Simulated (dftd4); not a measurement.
C7H8CuN (SMILES C[N+]#[C-]->[Cu+].c1cc[cH-]c1), singlet, geometry from GFN2-xTB (such geometries of metal compounds can be far from the true shape); D4 for revpbe run with dftd4.

The dftd4 input:
```
$ dftd4 mol.xyz --func revpbe --charge 0 --json dftd4.json --noedisp --grad

# file mol.xyz
17

Cu    -0.04591157    -0.02164383    -0.08033820
C     -1.98475560    -0.60624780    -0.83901674
C     -1.02667982    -1.56406501    -1.23263047
C     -0.07162087    -0.91704038    -2.04507496
C     -0.43976813     0.44077918    -2.15340295
C     -1.62211236     0.63262219    -1.40796701
H     -2.87838861    -0.80304228    -0.27009064
H     -1.06258641    -2.61927909    -1.01761662
H      0.74733409    -1.39278318    -2.55886988
H      0.04986338     1.18160375    -2.76368016
H     -2.19097723     1.54581400    -1.34911732
C      2.29190862     0.90625467     3.44989562
N      1.54456719     0.60827965     2.31639910
C      0.91829178     0.35845251     1.36723857
H      2.21469806     1.97315200     3.66659599
H      3.33724214     0.64524876     3.27574370
H      1.91069842     0.33446760     4.29779692
```

Output, abridged:

```
                    ____  _____ _____     ____  _  _
      -------------|  _ \|  ___|_   _|---|  _ \| || |------------
     |             | | | | |_    | | ___ | | | | || |_           |
     |             | |_| |  _|   | ||___|| |_| |__   _|          |
     |             |____/|_|     |_|     |____/   |_|            |
     |             ===================================           |
     |            E. Caldeweyher, S. Ehlert & S. Grimme          |
     |          Mulliken Center for Theoretical Chemistry        |
     |                    University of Bonn                     |
      -----------------------------------------------------------

Rational (Becke-Johnson) damping: revpbe-D4-ATM
---------------------
  s6         1.0000
  s8         1.7468
  s9         1.0000
  a1         0.5363
  a2         3.0726
 alp        16.0000
--------------------

Dispersion energy:      -5.0499879048382E-02 Eh

Gradient norm:           2.2913366910823E-03 Eh/a0
--------------------------------------------------
     #    Z           dE/dx      dE/dy      dE/dz
--------------------------------------------------
     1   29 Cu   -4.893E-04 -1.899E-04 -7.267E-04
     2    6 C    -3.223E-04 -8.438E-05  3.419E-05
     3    6 C    -9.237E-05 -3.217E-04 -6.291E-05
     4    6 C     1.440E-04 -1.646E-04 -2.666E-04
     5    6 C     5.224E-05  1.724E-04 -2.907E-04
     6    6 C    -2.352E-04  2.162E-04 -1.039E-04
     7    1 H    -5.977E-04 -1.434E-04  2.317E-04
     8    1 H    -9.113E-05 -6.502E-04  2.351E-05
     9    1 H     4.143E-04 -3.080E-04 -4.065E-04
    10    1 H     2.194E-04  4.105E-04 -4.637E-04
    11    1 H    -4.060E-04  5.118E-04 -6.921E-05
    12    6 C     5.718E-04  2.279E-04  8.667E-04
    13    7 N     1.936E-04  7.543E-05  2.874E-04
    14    6 C     3.049E-04  1.151E-04  4.411E-04
    15    1 H     8.618E-05  1.350E-04  1.612E-04
    16    1 H     1.892E-04  1.315E-05  1.252E-04
    17    1 H     5.835E-05 -1.524E-05  2.192E-04
--------------------------------------------------

Virial:
--------------------------------------------------
      component           x          y          z
--------------------------------------------------
          x       1.314E-02  1.744E-03  6.628E-03
          y       1.744E-03  9.466E-03  2.642E-03
          z       6.628E-03  2.642E-03  1.881E-02
--------------------------------------------------

[Info] Dispersion results written to 'dftd4.txt'
[Info] JSON dump of results written to 'dftd4.json'
```
